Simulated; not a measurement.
Gas-phase electronic energies from the program, PBE0-D4/def2-TZVP geometries. CCSD(T)/CBS adds triple-zeta CCSD(T) − MP2 to the extrapolated MP2 energy (def2 sets, frozen cores). Functionals use def2-TZVPP. B3LYP here is the variant with VWN-RPA as its local correlation; programs differ in this. For Sc outer-core shells are correlated without core-valence functions, which leaves a few kJ/mol of doubt a bond. Scalar relativity is left out up to krypton. Each species was taken in one conformer, which may not be the lowest.

Consider the ligand exchange at the Si–O bond: `[F][Sc]([Cl])[O][SiH3]` + `CCO` → `CCO[SiH3]` + `[OH][Sc]([F])[Cl]`.

| level | ΔE (kcal/mol) | difference from CCSD(T)/CBS |
| --- | --- | --- |
| LDA (SPW92) | 3.2 | -2.1 |
| BLYP-D4 | 3.9 | -1.4 |
| B97M-V | 4.7 | -0.6 |
| B3LYP-D4 | 4.3 | -1.0 |
| r2SCAN0-D4 | 4.7 | -0.6 |
| BHLYP-D4 | 4.8 | -0.5 |
| CAM-B3LYP-D4 | 3.9 | -1.4 |
| PBE | 4.5 | -0.8 |
| revPBE | 5.1 | -0.2 |
| r2SCAN | 4.6 | -0.7 |
| BHLYP | 4.9 | -0.4 |
| CAM-B3LYP | 4.2 | -1.1 |
| MP2/def2-SVP | 6.1 | 0.8 |
| CCSD/def2-TZVPP | 5.1 | -0.2 |
| HF/def2-QZVPP | 6.1 | 0.8 |
| HF/CBS(def2) | 6.1 | 0.8 |
| CCSD(T)/CBS | 5.3 | 0 |

Largest T1 diagnostic among the species: 0.016.

Leaving LDA and LC-ωPBE aside and taking each functional with its dispersion term where it has one, the values, not all of them listed here, spread over 1.0 kcal/mol, from CAM-B3LYP-D4 to PBE-QIDH. LDA lies −1.3 kcal/mol from PBE without D4. In def2-TZVPP, CCSD(T) changes the Hartree–Fock value by −0.8 kcal/mol (the triples alone add −0.1 kcal/mol) and MP2 changes it by −1.3 kcal/mol.

CCSD(T)/CBS has its own doubt, a few kJ/mol and more with outer-core shells, so smaller differences from it don't rank the levels.

Wall times of runs on species here (5 to 12 atoms): BLYP-D4/def2-TZVPP single point (4 runs), 1.4 to 3.3 s each on 2 to 4 threads; CCSD(T)/def2-SVP single point (4 runs), 1.9 to 14 s each on 2 to 4 threads; B97M-V/def2-TZVPP single point (4 runs), 5.5 to 13 s each on 2 to 4 threads; PBE0-D4/def2-TZVP vibrational analysis (4 runs), 45 s to 2 min each on 2 to 4 threads, plus one NVIDIA H100 GPU for one of the runs. They ran on AMD EPYC 7R13 or Arm Neoverse V1 (where recorded). Some hosts and some GPUs were shared, so the times are rough. The program was a development build.
